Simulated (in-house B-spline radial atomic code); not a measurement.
A run on P- that did not converge. Method: non-relativistic r2SCAN0, spin-polarised, spherical fractional occupations, exact exchange averaged over the configuration, point nucleus; computed with an all-electron radial atomic-structure program (B-spline basis).

Command:
```bash
python run_scf.py task.json out
```
Settings:
```
Z                15
configuration    [Ne] 3s2 3p4
hamiltonian      nr
method           r2scan0
spin_polarised   True
exact_exchange   averaged over the configuration
```

First and last ten iterations of the last attempt (damped for 15 steps, keeping 80 % of the old Fock matrix, then DIIS):
```
 iter        energy (Eh)    residual
    1        -341.214113    2.92e-02
    2        -340.774058    2.85e-02
    3        -341.200851    2.83e-02
    4        -341.230204    1.94e-02
    5        -341.246667    1.31e-02
    6        -341.255745    8.95e-03
    7        -341.227422    1.44e-02
    8        -341.252231    1.06e-02
    9        -341.258969    7.22e-03
   10        -341.226068    1.54e-02
  111        -341.225934    1.52e-02
  112        -340.840490    3.03e-02
  113        -339.584285    8.68e-02
  114        -305.591919    3.34e-01
  115        -316.985498    2.31e-01
  116        -323.995730    2.27e-01
  117        -301.658606    4.19e-01
  118        -339.627612    1.06e-01
  119        -340.815199    2.44e-02
  120        -341.221569    2.32e-02
 not converged after 120 iterations
```

The smallest residual met was 4.1e-03; the threshold is about 1e-07. No energy from this run should be used. Time taken, with all properties: 2.9 s on 1 thread of Arm Neoverse V1 (shared host).
